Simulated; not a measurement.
Ti V, 18 electrons, occupied as [Ar] (the NIST ground configuration). Method: non-relativistic Kohn-Sham, LB94 model potential, spin-unpolarised, spherical densities, point nucleus; computed with a radial shooting solver on a logarithmic mesh with Libxc functionals.

Radial electron density D(r) = 4 pi r^2 rho(r):

```
   r/bohr * D(r) (the largest magnitude, 28, reaches the edge; | marks zero)
 0.003362 | *
 0.003821 | *
 0.004343 |  *
 0.004936 |  *
  0.00561 |   *
 0.006377 |    *
 0.007247 |      *
 0.008237 |       *
 0.009362 |         *
  0.01064 |            *
  0.01209 |              *
  0.01374 |                 *
  0.01562 |                     *
  0.01775 |                         *
  0.02018 |                             *
  0.02293 |                                 *
  0.02607 |                                     *
  0.02963 |                                         *
  0.03367 |                                             *
  0.03827 |                                                *
  0.04349 |                                                  *
  0.04943 |                                                  *
  0.05618 |                                                  *
  0.06386 |                                                *
  0.07258 |                                             *
  0.08249 |                                          *
  0.09375 |                                       *
   0.1066 |                                      *
   0.1211 |                                      *
   0.1376 |                                         *
   0.1564 |                                             *
   0.1778 |                                                 *
   0.2021 |                                                     *
   0.2297 |                                                      *
    0.261 |                                                    *
   0.2967 |                                              *
   0.3372 |                                      *
   0.3832 |                             *
   0.4356 |                     *
    0.495 |                *
   0.5626 |              *
   0.6395 |               *
   0.7268 |                *
    0.826 |                 *
   0.9388 |                 *
    1.067 |               *
    1.213 |           *
    1.378 |       *
    1.567 |    *
     1.78 |  *
    2.024 |*
      2.3 *
    2.614 *
    2.971 *
    3.377 *
    3.838 *
```

D(r) has 3 maxima, at r = 0.0490, 0.226, 0.853 bohr, and minima at 0.110, 0.572 bohr, inside which lie 2.16, 10.40 electrons.

The run behind this took 2.6 s of wall time on one thread (processor not recorded).
